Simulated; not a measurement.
## Nudged elastic band run: C$_{2}$H$_{7}$BFOSb

input.yaml

```yaml
crystal:
  periodic: [false, false, false]
  atoms:
    - { symbol: F, position_ang: [-0.271, -2.6084, -0.8225] }
    - { symbol: C, position_ang: [0.6407, -1.5834, -0.6892] }
    - { symbol: C, position_ang: [0.4004, -0.8135, 0.6014] }
    - { symbol: B, position_ang: [-0.8891, -0.0313, 0.622] }
    - { symbol: O, position_ang: [-1.2588, 0.9551, -0.4113] }
    - { symbol: Sb, position_ang: [-0.6722, 2.7396, 0.4151] }
    - { symbol: H, position_ang: [0.6317, -0.8881, -1.5547] }
    - { symbol: H, position_ang: [1.6829, -2.046, -0.6783] }
    - { symbol: H, position_ang: [1.2556, -0.059, 0.7869] }
    - { symbol: H, position_ang: [0.4636, -1.5227, 1.4932] }
    - { symbol: H, position_ang: [-1.7875, -0.3101, 1.46] }
    - { symbol: H, position_ang: [0.9938, 2.5072, -0.1488] }
    - { symbol: H, position_ang: [-1.1697, 3.6258, -1.059] }
basis:
  gaussian: { orbitals: def2-SVP }
hamiltonian:
  xc: pbe0
neb:
  order_check: false
  images: 7
  f_tol: 0.05
  max_iterations: 28
  final_atoms:
    - { symbol: F, position_ang: [-0.271, -2.6084, -0.8225] }
    - { symbol: C, position_ang: [0.6407, -1.5834, -0.6892] }
    - { symbol: C, position_ang: [0.4004, -0.8135, 0.6014] }
    - { symbol: B, position_ang: [-0.8891, -0.0313, 0.622] }
    - { symbol: O, position_ang: [-1.27171, 0.8777, 1.71959] }
    - { symbol: Sb, position_ang: [-2.47315, -0.2948, 2.89996] }
    - { symbol: H, position_ang: [0.6317, -0.8881, -1.5547] }
    - { symbol: H, position_ang: [1.6829, -2.046, -0.6783] }
    - { symbol: H, position_ang: [1.2556, -0.059, 0.7869] }
    - { symbol: H, position_ang: [0.4636, -1.5227, 1.4932] }
    - { symbol: H, position_ang: [-1.63376, -0.00782, -0.39389] }
    - { symbol: H, position_ang: [-1.06474, -0.98847, 3.72626] }
    - { symbol: H, position_ang: [-2.66083, 1.03205, 4.08742] }
  initial_path:
    images:
      - { positions_ang: [[-0.271, -2.6084, -0.8225], [0.6407, -1.5834, -0.6892], [0.4004, -0.8135, 0.6014], [-0.8891, -0.0313, 0.622], [-1.2588, 0.9551, -0.4113], [-0.6722, 2.7396, 0.4151], [0.6317, -0.8881, -1.5547], [1.6829, -2.046, -0.6783], [1.2556, -0.059, 0.7869], [0.4636, -1.5227, 1.4932], [-1.7875, -0.3101, 1.46], [0.9938, 2.5072, -0.1488], [-1.1697, 3.6258, -1.059]] }
      - { positions_ang: [[-0.25616578, -2.68185457, -0.56852112], [0.62512829, -1.68515167, -0.63512378], [0.4291713, -0.76717815, 0.50175776], [-0.87359689, -0.01069852, 0.49087313], [-1.2061572, 1.04245198, -0.47076], [-0.73486779, 2.7408199, 0.51323951], [0.55126673, -1.14005422, -1.55253287], [1.67436977, -2.13033386, -0.62322231], [1.26513497, -0.02199124, 0.52498329], [0.55860498, -1.32211388, 1.4428787], [-1.80663574, -0.36311639, 1.22636956], [0.95710687, 2.57463949, 0.06077985], [-1.1629595, 3.72978112, -0.89592172]] }
      - { positions_ang: [[-0.24133156, -2.75530914, -0.31454225], [0.60955657, -1.78690333, -0.58104756], [0.4579426, -0.7208563, 0.40211552], [-0.85809378, 0.00990296, 0.35974627], [-1.1535144, 1.12980396, -0.53021999], [-0.79753558, 2.74203979, 0.61137902], [0.47083345, -1.39200844, -1.55036574], [1.66583953, -2.21466772, -0.56814461], [1.27466994, 0.01501753, 0.26306657], [0.65360995, -1.12152775, 1.3925574], [-1.82577148, -0.41613279, 0.99273912], [0.92041374, 2.64207898, 0.2703597], [-1.15621899, 3.83376225, -0.73284345]] }
      - { positions_ang: [[-0.22649734, -2.82876371, -0.06056337], [0.59398486, -1.888655, -0.52697135], [0.4867139, -0.67453445, 0.30247329], [-0.84259067, 0.03050444, 0.2286194], [-1.1008716, 1.21715595, -0.58967999], [-0.86020337, 2.74325969, 0.70951853], [0.39040018, -1.64396266, -1.54819861], [1.6573093, -2.29900158, -0.51306692], [1.28420491, 0.05202629, 0.00114986], [0.74861493, -0.92094163, 1.3422361], [-1.84490722, -0.46914918, 0.75910868], [0.88372062, 2.70951847, 0.47993955], [-1.14947849, 3.93774337, -0.56976517]] }
      - { positions_ang: [[-0.21166312, -2.90221828, 0.1934155], [0.57841314, -1.99040666, -0.47289513], [0.5154852, -0.6282126, 0.20283105], [-0.82708755, 0.05110592, 0.09749253], [-1.04822881, 1.30450793, -0.64913998], [-0.92287116, 2.74447958, 0.80765804], [0.3099669, -1.89591687, -1.54603148], [1.64877906, -2.38333544, -0.45798922], [1.29373988, 0.08903505, -0.26076685], [0.8436199, -0.7203555, 1.2919148], [-1.86404296, -0.52216557, 0.52547824], [0.84702749, 2.77695796, 0.6895194], [-1.14273799, 4.0417245, -0.4066869]] }
      - { positions_ang: [[-0.22649734, -2.82876371, -0.06056337], [0.59398486, -1.888655, -0.52697135], [0.4867139, -0.67453445, 0.30247329], [-0.84259067, 0.03050444, 0.2286194], [-1.1040991, 1.19780595, -0.05695749], [-1.31044087, 1.98465969, 1.33073353], [0.39040018, -1.64396266, -1.54819861], [1.6573093, -2.29900158, -0.51306692], [1.28420491, 0.05202629, 0.00114986], [0.74861493, -0.92094163, 1.3422361], [-1.80647222, -0.39357918, 0.29563618], [0.36908562, 1.83560097, 1.44870455], [-1.52226099, 3.28930587, 0.71683983]] }
      - { positions_ang: [[-0.24133156, -2.75530914, -0.31454225], [0.60955657, -1.78690333, -0.58104756], [0.4579426, -0.7208563, 0.40211552], [-0.85809378, 0.00990296, 0.35974627], [-1.1599694, 1.09110396, 0.53522501], [-1.69801058, 1.22483979, 1.85380902], [0.47083345, -1.39200844, -1.55036574], [1.66583953, -2.21466772, -0.56814461], [1.27466994, 0.01501753, 0.26306657], [0.65360995, -1.12152775, 1.3925574], [-1.74890148, -0.26499279, 0.06579412], [-0.10885626, 0.89424398, 2.2078897], [-1.90178399, 2.53688725, 1.84036655]] }
      - { positions_ang: [[-0.25616578, -2.68185457, -0.56852112], [0.62512829, -1.68515167, -0.63512378], [0.4291713, -0.76717815, 0.50175776], [-0.87359689, -0.01069852, 0.49087313], [-1.2158397, 0.98440198, 1.1274075], [-2.08558029, 0.4650199, 2.37688451], [0.55126673, -1.14005422, -1.55253287], [1.67436977, -2.13033386, -0.62322231], [1.26513497, -0.02199124, 0.52498329], [0.55860498, -1.32211388, 1.4428787], [-1.69133074, -0.13640639, -0.16404794], [-0.58679813, -0.04711301, 2.96707485], [-2.281307, 1.78446862, 2.96389328]] }
      - { positions_ang: [[-0.271, -2.6084, -0.8225], [0.6407, -1.5834, -0.6892], [0.4004, -0.8135, 0.6014], [-0.8891, -0.0313, 0.622], [-1.27171, 0.8777, 1.71959], [-2.47315, -0.2948, 2.89996], [0.6317, -0.8881, -1.5547], [1.6829, -2.046, -0.6783], [1.2556, -0.059, 0.7869], [0.4636, -1.5227, 1.4932], [-1.63376, -0.00782, -0.39389], [-1.06474, -0.98847, 3.72626], [-2.66083, 1.03205, 4.08742]] }
```

Command:

```bash
$ dft run input.yaml --threads 2 --pin off --max-ram 3072MiB --backend cpu --events-out ev --progress --plain --runs-dir out
```

Output, in part (warnings, iteration lines):

```
WARN: NEB end point (image 0): max|allowed force component| = 3.661e0 eV/Å (the criterion of neb.relax_end_points is 1.000e-2). That is over neb.f_tol: it is no minimum, so the barrier can be far off. Relax it first
WARN: NEB end point (image 8): max|allowed force component| = 3.427e0 eV/Å (the criterion of neb.relax_end_points is 1.000e-2). That is over neb.f_tol: it is no minimum, so the barrier can be far off. Relax it first
NEB iter   1: max|band force component| = 4.954e1 eV/Å  barrier→ = 16.7324 eV  barrier← = 16.8123 eV  Δτ_max = 0.2000 Å  (250 SCF iters)
NEB iter   2: max|band force component| = 1.097e1 eV/Å  barrier→ = 3.6797 eV  barrier← = 3.7595 eV  Δτ_max = 0.1997 Å  (238 SCF iters)
NEB iter   3: max|band force component| = 6.526e0 eV/Å  barrier→ = 1.0573 eV  barrier← = 1.1372 eV  Δτ_max = 0.1997 Å  (212 SCF iters)
NEB iter   4: max|band force component| = 2.284e0 eV/Å  barrier→ = 0.0000 eV  barrier← = 0.0798 eV  Δτ_max = 0.1997 Å  (210 SCF iters)
NEB iter   5: max|band force component| = 9.162e-1 eV/Å  barrier→ = 0.0000 eV  barrier← = 0.0798 eV  Δτ_max = 0.2000 Å  (212 SCF iters)
NEB iter   6: max|band force component| = 8.578e-1 eV/Å  barrier→ = 0.0000 eV  barrier← = 0.0798 eV  Δτ_max = 0.1999 Å  (210 SCF iters)
NEB iter   7: max|band force component| = 4.797e-1 eV/Å  barrier→ = -0.6839 eV  barrier← = -0.6041 eV  CI = image 5  Δτ_max = 0.2000 Å  (207 SCF iters)
NEB iter   8: max|band force component| = 6.050e-1 eV/Å  barrier→ = -0.6794 eV  barrier← = -0.5995 eV  CI = image 5  Δτ_max = 0.1003 Å  (208 SCF iters)
NEB iter   9: max|band force component| = 5.071e-1 eV/Å  barrier→ = -0.7066 eV  barrier← = -0.6267 eV  CI = image 5  Δτ_max = 0.1009 Å  (210 SCF iters)
NEB iter  10: max|band force component| = 4.881e-1 eV/Å  barrier→ = -0.7321 eV  barrier← = -0.6522 eV  CI = image 5  Δτ_max = 0.1009 Å  (210 SCF iters)
NEB iter  11: max|band force component| = 4.216e-1 eV/Å  barrier→ = -0.7634 eV  barrier← = -0.6836 eV  CI = image 5  Δτ_max = 0.0999 Å  (210 SCF iters)
NEB iter  12: max|band force component| = 4.128e-1 eV/Å  barrier→ = -0.7993 eV  barrier← = -0.7194 eV  CI = image 5  Δτ_max = 0.1007 Å  (212 SCF iters)
NEB iter  13: max|band force component| = 3.900e-1 eV/Å  barrier→ = -0.8373 eV  barrier← = -0.7575 eV  CI = image 5  Δτ_max = 0.1011 Å  (211 SCF iters)
NEB iter  14: max|band force component| = 5.511e-1 eV/Å  barrier→ = -0.8598 eV  barrier← = -0.7800 eV  CI = image 7  Δτ_max = 0.1011 Å  (211 SCF iters)
NEB iter  15: max|band force component| = 6.754e-1 eV/Å  barrier→ = -0.8511 eV  barrier← = -0.7713 eV  CI = image 7  Δτ_max = 0.1005 Å  (211 SCF iters)
NEB iter  16: max|band force component| = 5.619e-1 eV/Å  barrier→ = -0.8592 eV  barrier← = -0.7793 eV  CI = image 5  Δτ_max = 0.1003 Å  (211 SCF iters)
NEB iter  17: max|band force component| = 8.387e-1 eV/Å  barrier→ = -0.8749 eV  barrier← = -0.7950 eV  CI = image 7  Δτ_max = 0.1017 Å  (213 SCF iters)
NEB iter  18: max|band force component| = 1.194e0 eV/Å  barrier→ = -0.8672 eV  barrier← = -0.7873 eV  CI = image 7  Δτ_max = 0.2000 Å  (213 SCF iters)
NEB iter  19: max|band force component| = 1.606e0 eV/Å  barrier→ = -0.8063 eV  barrier← = -0.7264 eV  CI = image 6  Δτ_max = 0.2000 Å  (208 SCF iters)
NEB iter  20: max|band force component| = 4.354e-1 eV/Å  barrier→ = -0.8678 eV  barrier← = -0.7880 eV  CI = image 6  Δτ_max = 0.2000 Å  (209 SCF iters)
NEB iter  21: max|band force component| = 3.499e-1 eV/Å  barrier→ = -0.8946 eV  barrier← = -0.8147 eV  CI = image 6  Δτ_max = 0.1968 Å  (211 SCF iters)
NEB iter  22: max|band force component| = 6.725e-1 eV/Å  barrier→ = -0.8463 eV  barrier← = -0.7665 eV  CI = image 6  Δτ_max = 0.1011 Å  (208 SCF iters)
NEB iter  23: max|band force component| = 5.205e-1 eV/Å  barrier→ = -0.8160 eV  barrier← = -0.7361 eV  CI = image 6  Δτ_max = 0.1006 Å  (212 SCF iters)
NEB iter  24: max|band force component| = 4.223e-1 eV/Å  barrier→ = -0.7911 eV  barrier← = -0.7113 eV  CI = image 6  Δτ_max = 0.1007 Å  (212 SCF iters)
NEB iter  25: max|band force component| = 2.298e-1 eV/Å  barrier→ = -0.7892 eV  barrier← = -0.7093 eV  CI = image 6  Δτ_max = 0.0999 Å  (211 SCF iters)
NEB iter  26: max|band force component| = 2.533e-1 eV/Å  barrier→ = -0.7877 eV  barrier← = -0.7079 eV  CI = image 6  Δτ_max = 0.0501 Å  (216 SCF iters)
NEB iter  27: max|band force component| = 1.593e-1 eV/Å  barrier→ = -0.7914 eV  barrier← = -0.7115 eV  CI = image 6  Δτ_max = 0.0999 Å  (210 SCF iters)
NEB iter  28: max|band force component| = 9.704e-2 eV/Å  barrier→ = -0.7951 eV  barrier← = -0.7152 eV  CI = image 6  Δτ_max = 0.0919 Å  (209 SCF iters)
Error: NEB band did not converge after 28 iterations: max|band force component| = 9.70e-2 eV/Å (threshold 5.0e-2); raise `neb.max_iterations` in a new run, which can start from the last band evaluated (`neb.initial_path`, with `crystal.atoms` and `neb.final_atoms` set to its first and last images), …
```

The run ended unconverged. The band didn't meet its force threshold, so its energies are provisional: the largest band force was still 0.10 eV/Å, and over the last iterations the top stayed at 0.00 eV. Neighbouring images lie up to 2.0 Å apart, so the band is torn or far too coarse. The end points aren't both relaxed to the band's threshold either. Inner images lie below an end point, which means an intermediate or an end that isn't the lowest structure nearby.

Final band (atoms are numbered from 1 in the order of the input):

| image | path coordinate (Å) | energy (eV) | dihedral C2–C3–B4–O5 (°) |
| --- | --- | --- | --- |
| 0 | 0.00 | 0.000 | -55 |
| 1 | 1.94 | -1.009 | -44 |
| 2 | 3.88 | -1.067 | -80 |
| 3 | 5.82 | -1.065 | -126 |
| 4 | 7.75 | -1.088 | -167 |
| 5 | 9.69 | -1.132 | 144 |
| 6 | 11.63 | -0.795 | 136 |
| 7 | 13.63 | -1.006 | 165 |
| 8 | 15.64 | -0.080 | -175 |

The run took 27 min on 2 threads of Arm Neoverse N1, on a shared host, peak memory 0.42 GiB.
